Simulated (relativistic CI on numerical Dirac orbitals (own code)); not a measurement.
Calculated levels, Lr XXXIV

Method of calculation: Dirac-Coulomb-Breit CI, separate exchange-only KLI orbitals for each configuration, QED by a radiative potential, unscaled Slater integrals (own radial code, finite nucleus).

Configuration list (outside the closed core [Kr] 4d10 4f14): 5s2.5p6.5d2, 5s2.5p6.5d.5f, 5s2.5p5.5d3, 5s2.5p6.5d.5g, 5s2.5p6.5d.6s, 5s2.5p5.5d2.5f, 5s.5p6.5d3, 5s2.5p6.5f.6s, 5s2.5p6.5d.6p, 5s2.5p5.5d2.5g, 5s.5p6.5d2.5f, 5s2.5p6.6s.6p, 5s2.5p6.5f.5g, 5s2.5p6.5d.6d, 5s2.5p5.5d2.6s, 5s.5p6.5d2.5g, 5s2.5p6.5d.6f, 5s2.5p6.5g.6p, 5s2.5p5.5d2.6p, 5s2.5p6.5d.7s, 5s2.5p6.5f2, 5s2.5p5.5f3, 5s2.5p6.5g2, 5s2.5p5.5f.5g2, 5s2.5p6.6s2, 5s2.5p5.5f.6s2, 5p6.5d4, 5p5.5d5, 5p5.5d4.5f, 5s2.5p6.5f.6p, 5s2.5p5.5f2.6p, 5s2.5p6.5g.6s, 5s2.5p5.5f.5g.6s, 5s2.5p6.6p2, 5s2.5p5.5f.6p2. Double excitations out of closed p, d and f shells are left out; levels of such configurations are missing from the list, as are those of other unlisted configurations, and high levels can miss mixing partners. These lack a partner that the ground configuration has and come out too high: 5s2.5p5.5d2.5g, 5s.5p6.5d2.5f, 5s2.5p5.5d2.6s, 5s.5p6.5d2.5g, 5s2.5p5.5d2.6p.

The lowest level is 5s2.5p6.5d2 3F_2, with 72 % of that term; Hund's rules for 5s2.5p6.5d2 give 3F with J = 2, in agreement.

```
No.  Configuration  Term  J  E (cm⁻¹)    %    Next component (%)  Landé g         jj configuration (%)
  1    5s2.5p6.5d2    3F  2         0   72                 24 1D    0.771                 5d3/2^2 (99)
  2    5s2.5p6.5d2    3P  0     51850   69                 30 1S                          5d3/2^2 (98)
  3    5s2.5p6.5d2    3F  3    185504   99   1 5s2.5p5.5d2.5f 3F    1.080             5d3/2 5d5/2 (99)
  4    5s2.5p6.5d2    3P  2    208523   50                 29 1D    1.175             5d3/2 5d5/2 (99)
  5    5s2.5p6.5d2    3P  1    216589   99   1 5s2.5p5.5d2.5f 3P    1.498             5d3/2 5d5/2 (99)
  6    5s2.5p6.5d2    1G  4    217587   71                 28 3F    1.068             5d3/2 5d5/2 (98)
  7    5s2.5p6.5d2    3F  4    389948   71                 28 1G    1.176                 5d5/2^2 (98)
  8    5s2.5p6.5d2    1D  2    408030   47                 46 3P    1.211                 5d5/2^2 (99)
  9    5s2.5p6.5d2    1S  0    465940   69                 30 3P                          5d5/2^2 (98)
 10    5s2.5p5.5d3   3D°  2   1100835   27                20 5F°    1.106         5p3/2^3 5d3/2^3 (96)
 11    5s2.5p5.5d3   5D°  1   1113761   28                21 3P°    1.015         5p3/2^3 5d3/2^3 (92)
 12    5s2.5p5.5d3   5D°  0   1121793   50                44 3P°                  5p3/2^3 5d3/2^3 (97)
 13    5s2.5p5.5d3   3F°  3   1131926   25                17 3G°    1.070         5p3/2^3 5d3/2^3 (97)
 14    5s2.5p5.5d3   5F°  3   1259707   37                26 5D°    1.293   5p3/2^3 5d3/2^2 5d5/2 (97)
 15    5s2.5p5.5d3   5S°  2   1274169   30                22 3P°    1.580   5p3/2^3 5d3/2^2 5d5/2 (96)
 16    5s2.5p5.5d3   5G°  4   1276624   31                25 5F°    1.202   5p3/2^3 5d3/2^2 5d5/2 (97)
 17    5s2.5p5.5d3   3F°  2   1289684   38                37 5D°    1.063   5p3/2^3 5d3/2^2 5d5/2 (95)
 18    5s2.5p5.5d3   5D°  1   1293761   40                35 3D°    0.983   5p3/2^3 5d3/2^2 5d5/2 (97)
 19    5s2.5p5.5d3   3G°  5   1299471   32                31 3H°    1.157   5p3/2^3 5d3/2^2 5d5/2 (96)
 20    5s2.5p5.5d3   3P°  0   1301077   40                37 5D°            5p3/2^3 5d3/2^2 5d5/2 (94)
 21    5s2.5p5.5d3   3G°  3   1302074   44                26 3F°    1.017   5p3/2^3 5d3/2^2 5d5/2 (96)
 22    5s2.5p5.5d3   3F°  4   1302894   31                18 3H°    1.106   5p3/2^3 5d3/2^2 5d5/2 (97)
 23    5s2.5p5.5d3   3H°  6   1305264   44                24 3I°    1.120   5p3/2^3 5d3/2^2 5d5/2 (98)
 24    5s2.5p5.5d3   3G°  4   1323572   32                22 3F°    1.103   5p3/2^3 5d3/2^2 5d5/2 (98)
 25    5s2.5p5.5d3   3D°  2   1326893   32                24 1D°    1.203   5p3/2^3 5d3/2^2 5d5/2 (96)
 26    5s2.5p5.5d3   3S°  1   1327097   33                26 3P°    1.630   5p3/2^3 5d3/2^2 5d5/2 (97)
 27    5s2.5p5.5d3   3G°  3   1330109   26                20 3F°    1.159   5p3/2^3 5d3/2^2 5d5/2 (95)
 28    5s2.5p5.5d3   3G°  5   1350133   32                30 1H°    1.080   5p3/2^3 5d3/2^2 5d5/2 (98)
 29    5s2.5p5.5d3   3F°  4   1365585   34                24 5D°    1.209   5p3/2^3 5d3/2^2 5d5/2 (94)
 30    5s2.5p5.5d3   3P°  2   1375749   34                20 3D°    1.256   5p3/2^3 5d3/2^2 5d5/2 (96)
 31    5s2.5p5.5d3   3G°  3   1380941   53                18 1F°    0.860   5p3/2^3 5d3/2^2 5d5/2 (75)
 32    5s2.5p5.5d3   3D°  3   1404828   41                16 3F°    1.228   5p3/2^3 5d3/2^2 5d5/2 (93)
 33    5s2.5p5.5d3   3F°  2   1412420   41                18 1D°    0.832   5p3/2^3 5d3/2^2 5d5/2 (78)
 34    5s2.5p5.5d3   3D°  1   1439491   33                20 3P°    0.816   5p3/2^3 5d3/2^2 5d5/2 (91)
 35    5s2.5p5.5d3   5F°  4   1451950   26                25 5D°    1.252   5p3/2^3 5d3/2 5d5/2^2 (96)
 36    5s2.5p5.5d3   3D°  1   1457331   41                21 1P°    0.859   5p3/2^3 5d3/2^2 5d5/2 (70)
 37    5s2.5p5.5d3   3D°  2   1464716   30                22 3F°    1.273   5p3/2^3 5d3/2 5d5/2^2 (97)
 38    5s2.5p5.5d3   5G°  5   1467539   39                24 5F°    1.219   5p3/2^3 5d3/2 5d5/2^2 (95)
 39    5s2.5p5.5d3   5G°  6   1480317   51                25 3I°    1.187   5p3/2^3 5d3/2 5d5/2^2 (97)
 40    5s2.5p5.5d3   5D°  3   1490543   21                20 3G°    1.176   5p3/2^3 5d3/2 5d5/2^2 (94)
 41    5s2.5p5.5d3   3D°  2   1490861   33                12 3P°    1.286   5p3/2^3 5d3/2 5d5/2^2 (93)
 42    5s2.5p5.5d3   3P°  1   1494197   62                17 5D°    1.468   5p3/2^3 5d3/2 5d5/2^2 (95)
 43    5s2.5p5.5d3   3G°  4   1496197   33                22 3F°    1.166   5p3/2^3 5d3/2 5d5/2^2 (95)
 44    5s2.5p5.5d3   3I°  7   1499500  100                          1.140  5p3/2^3 5d3/2 5d5/2^2 (100)
 45    5s2.5p5.5d3   3G°  5   1499862   36                33 3H°    1.158   5p3/2^3 5d3/2 5d5/2^2 (96)
 46    5s2.5p5.5d3   3D°  3   1504553   51                16 3F°    1.250   5p3/2^3 5d3/2 5d5/2^2 (91)
 47    5s2.5p5.5d3   3F°  4   1506748   43                27 3G°    1.140   5p3/2^3 5d3/2 5d5/2^2 (85)
 48    5s2.5p5.5d3   3G°  5   1519130   59                17 1H°    1.136   5p3/2^3 5d3/2 5d5/2^2 (91)
 49    5s2.5p5.5d3   3F°  3   1521311   37                30 3D°    1.256   5p3/2^3 5d3/2 5d5/2^2 (96)
 50    5s2.5p5.5d3   1G°  4   1526787   39                22 3F°    1.157   5p3/2^3 5d3/2 5d5/2^2 (96)
 51    5s2.5p5.5d3   3H°  6   1532623   68                26 1I°    1.113  5p3/2^3 5d3/2 5d5/2^2 (100)
 52    5s2.5p5.5d3   3D°  1   1533379   58                15 1P°    0.811   5p3/2^3 5d3/2 5d5/2^2 (98)
 53    5s2.5p5.5d3   3P°  0   1535820   79                18 5D°            5p3/2^3 5d3/2 5d5/2^2 (96)
 54    5s2.5p5.5d3   1D°  2   1545994   40                37 3F°    0.981   5p3/2^3 5d3/2 5d5/2^2 (97)
 55  5s2.5p6.5d.5f   3H°  4   1554241   53                18 1G°    0.919             5d3/2 5f5/2 (73)
 56    5s2.5p5.5d3   3G°  3   1562086   23                18 3F°    1.165   5p3/2^3 5d3/2 5d5/2^2 (84)
 57    5s2.5p5.5d3   3F°  4   1572173   44                27 3G°    1.118   5p3/2^3 5d3/2 5d5/2^2 (83)
 58    5s2.5p5.5d3   3P°  2   1579296   24                20 1D°    1.290   5p3/2^3 5d3/2 5d5/2^2 (78)
 59    5s2.5p5.5d3   3G°  5   1585560   39                35 1H°    1.086   5p3/2^3 5d3/2 5d5/2^2 (87)
 60    5s2.5p5.5d3   3P°  1   1589971   41                30 3D°    1.156   5p3/2^3 5d3/2 5d5/2^2 (94)
 61    5s2.5p5.5d3   3F°  3   1603023   37                29 1F°    1.086   5p3/2^3 5d3/2 5d5/2^2 (88)
 62    5s2.5p5.5d3   3D°  2   1609211   37                19 3F°    1.056   5p3/2^3 5d3/2 5d5/2^2 (78)
 63    5s2.5p5.5d3   3F°  3   1616097   30                19 1F°    1.057   5p3/2^3 5d3/2 5d5/2^2 (73)
 64    5s2.5p5.5d3   3D°  2   1616442   42                18 1D°    1.070   5p3/2^3 5d3/2 5d5/2^2 (91)
 65  5s2.5p6.5d.5f   3F°  2   1622760   26    23 5s2.5p5.5d3 3D°    0.979             5d3/2 5f5/2 (49)
 66    5s2.5p5.5d3   3P°  1   1624511   38                30 3D°    1.094   5p3/2^3 5d3/2 5d5/2^2 (73)
 67    5s2.5p5.5d3   3P°  0   1631998   68  18 5s2.5p6.5d.5f 3P°            5p3/2^3 5d3/2 5d5/2^2 (79)
 68  5s2.5p6.5d.5f   3H°  4   1634701   33    15 5s2.5p5.5d3 1G°    1.003   5p3/2^3 5d3/2 5d5/2^2 (41)
 69  5s2.5p6.5d.5f   3F°  2   1663250   32    26 5s2.5p5.5d3 3D°    0.987   5p3/2^3 5d3/2 5d5/2^2 (58)
 70    5s2.5p5.5d3   3S°  1   1664969   29                20 3D°    1.465   5p3/2^3 5d3/2 5d5/2^2 (86)
```

Energies count from the lowest computed level; ° marks odd parity. Filled j subshells are mostly left out of the jj labels.

The mean weight of the leading LS term, summed over parents, in these 70 levels is 44 %, and that of the leading jj configuration (from the same eigenvectors) 91 %, so jj coupling describes them better and the LS labels are nominal.

At this charge energies of transitions that change n are usually good to better than 1 %, and those within a shell (Δn = 0) to a few per cent. Terms inside the open d or f shell come out 10 to 20 % too wide with unscaled integrals.

LS names give the leading component of a level, which can be under half, so a name can repeat, a term be missing and a line seem to break the LS rules.

The calculation behind this took 13 s of wall time on one thread of AMD EPYC 7R43 (Zen 3). The host was shared, so the time is rough.
